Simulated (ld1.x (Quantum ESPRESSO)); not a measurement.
**Scattering properties, TM potential for Cu**

Cu (Z = 29), norm-conserving Troullier–Martins (Kleinman–Bylander form), made with ld1.x (Quantum ESPRESSO) 7.5 (PBE, scalar-relativistic). Core [Ne], reference 3s2 3p6 3d10 4s0 4p1. Waves: 3s (bound): rc 0.90 bohr; 3p (bound): rc 1.25 bohr; 3d (bound): rc 1.35 bohr. Local part: all-electron potential smoothed inside 0.75 bohr (lloc = -1). Core correction: Bessel-smoothed model core, default radius (core density twice the valence density).

Occupied shells without a wave of their own: 4p. They enter only through the test configuration that unscreens the potential, and ld1.x also counts them in the model core charge.

The phase is arctan(r·u′/u) with u = r·R(r), unwrapped; energies in Ry, scanned from -11 to 5 Ry. A pole is an energy at which the radial function vanishes at the test radius. The pseudo phase is shifted by a multiple of π to meet the all-electron one at the reference energy, and phase errors are pseudo minus all-electron; the curves can meet again beyond the range given. Levels narrower than the energy grid can be missing from the lists of poles.

```
channel  radius (bohr)  reference energy (Ry)  poles, all-electron  poles, pseudo  unbroken range about the reference energy with phases within 0.05 rad  phase error 1 Ry above the reference energy (rad)
      s           1.49                  -8.59                -8.24          -8.24                                                              below 0.2                                             -0.000
      p           1.49                  -5.46                -4.95          -4.95                                                        the whole range                                             -0.000
      d           1.49                  -0.53                 0.50           0.51                                                              below 4.2                                             +0.004
```

ld1.x takes every shell without a wave as core, so the model core holds the 4p electrons as well and exchange and correlation see them twice. This cancels in the reference configuration, but the file is broken for other ones, and its errors say nothing about a proper core correction.

Phases in the d channel:

```csv
E (Ry),all-electron,pseudo
-11.00,1.372,1.372
-10.76,1.369,1.370
-10.52,1.367,1.367
-10.28,1.365,1.365
-10.04,1.362,1.363
-9.80,1.360,1.360
-9.56,1.357,1.357
-9.32,1.355,1.355
-9.08,1.352,1.352
-8.84,1.349,1.349
-8.60,1.346,1.346
-8.36,1.342,1.343
-8.12,1.339,1.339
-7.88,1.335,1.336
-7.64,1.332,1.332
-7.40,1.328,1.328
-7.16,1.323,1.324
-6.92,1.319,1.319
-6.68,1.314,1.315
-6.44,1.309,1.310
-6.20,1.304,1.305
-5.96,1.298,1.299
-5.72,1.292,1.293
-5.48,1.286,1.287
-5.24,1.279,1.280
-5.00,1.271,1.272
-4.76,1.262,1.264
-4.52,1.253,1.254
-4.28,1.243,1.244
-4.04,1.231,1.233
-3.80,1.218,1.220
-3.56,1.203,1.205
-3.32,1.186,1.188
-3.08,1.166,1.168
-2.84,1.142,1.144
-2.60,1.112,1.114
-2.36,1.074,1.077
-2.12,1.025,1.028
-1.88,0.957,0.961
-1.64,0.858,0.862
-1.40,0.702,0.707
-1.16,0.435,0.439
-0.92,-0.022,-0.019
-0.68,-0.596,-0.595
-0.44,-1.021,-1.020
-0.20,-1.267,-1.266
0.04,-1.413,-1.411
0.28,-1.509,-1.506
0.52,-1.576,-1.572
0.76,-1.628,-1.623
1.00,-1.669,-1.663
1.24,-1.703,-1.697
1.48,-1.734,-1.726
1.72,-1.761,-1.752
1.96,-1.787,-1.776
2.20,-1.812,-1.799
2.44,-1.836,-1.822
2.68,-1.861,-1.844
2.92,-1.887,-1.867
3.16,-1.913,-1.890
3.40,-1.942,-1.914
3.64,-1.972,-1.940
3.88,-2.006,-1.968
4.12,-2.044,-1.998
4.36,-2.087,-2.031
4.60,-2.136,-2.068
4.84,-2.193,-2.109
```

The run behind this took 1.6 s (wall time) on one thread (processor not recorded).
